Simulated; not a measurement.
Correlation energies from several functionals, in hartree. Species: Rn3+ [Hg] 6p3; Ac3+ [Rn]; Fr4+ [Hg] 6p3; Eu [Xe] 4f7 6s2. Calculated with a radial shooting solver on a logarithmic mesh with Libxc functionals: non-relativistic Kohn-Sham, PBE, spin-polarised, spherical densities, point nucleus. Every spin shell is full or empty, so the densities are truly spherical. Functionals are evaluated on that one density, not self-consistently.

| functional | Rn3+ | Ac3+ | Fr4+ | Eu |
|---|---|---|---|---|
| PW92 | -8.8252 | -9.1867 | -8.8839 | -6.1731 |
| PZ | -8.8319 | -9.1979 | -8.8909 | -6.1664 |
| Wigner | -4.4466 | -4.6735 | -4.4537 | -3.2905 |
| Chachiyo | -8.7311 | -9.0911 | -8.7901 | -6.0897 |
| PBE | -5.1961 | -5.4263 | -5.2247 | -3.5224 |
| PBEsol | -5.8126 | -6.0658 | -5.8445 | -3.9700 |
| P86 | -5.8388 | -6.0976 | -5.8721 | -3.9854 |
| PW91 | -5.5779 | -5.8217 | -5.6107 | -3.7955 |
| OP (B88) | -4.4639 | -4.6595 | -4.4850 | -3.1549 |
| revTPSS | -5.2326 | -5.4665 | -5.2604 | -3.5633 |
| B95 | -6.4842 | -6.7839 | -6.5364 | -4.3433 |

Run times: 4 timed runs behind this took 0.33 to 0.4 s of wall time each, on one thread (processor not recorded).
